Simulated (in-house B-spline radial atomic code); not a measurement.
Orbital energies and mean radii along the 102-electron series, configuration [Rn] 5f14 6d2. The effective charge is n√(-2ε), a non-relativistic measure. Computed with an all-electron radial atomic-structure program (B-spline basis): non-relativistic Hartree-Fock, average of the configuration, point nuclei.

This level leaves out relativity, spin-orbit splitting included, which matters for heavy ions.

```tsv
ion	Z	energy of 6p (Eh)	mean radius of 6p (bohr)	energy of 6s (Eh)	mean radius of 6s (bohr)	energy of 5d (Eh)	mean radius of 5d (bohr)	effective charge of 6p
Db3+	105	-2.4147	1.5093	-3.311	1.3736	-8.8517	0.68197	13.185
Sg4+	106	-3.0167	1.4485	-3.9619	1.3291	-9.8589	0.66854	14.738
Bh5+	107	?	?	?	?	?	?	?
Hs6+	108	?	?	?	?	?	?	?
Mt7+	109	-5.0715	1.2984	-6.1655	1.2128	-13.241	0.63086	19.109
```

Question: Fill in the row of Bh5+.

Answer: energy of 6p (Eh): -3.6621; mean radius of 6p (bohr): 1.3936; energy of 6s (Eh): -4.6567; mean radius of 6s (bohr): 1.2876; energy of 5d (Eh): -10.929; mean radius of 5d (bohr): 0.65555; effective charge of 6p: 16.238.

Question: Fill in the row of Hs6+.

Answer: energy of 6p (Eh): -4.3478; mean radius of 6p (bohr): 1.3438; energy of 6s (Eh): -5.392; mean radius of 6s (bohr): 1.2489; energy of 5d (Eh): -12.057; mean radius of 5d (bohr): 0.64299; effective charge of 6p: 17.693.

Question: How does the screening of 6p change?

Answer: Z less the effective charge goes from 91.81 at Z = 105 to 89.89 at Z = 109.

Run times: 5 timed runs behind this needed 0.11 to 0.17 s of wall time each (median 0.11 s), on one thread (processor not recorded).
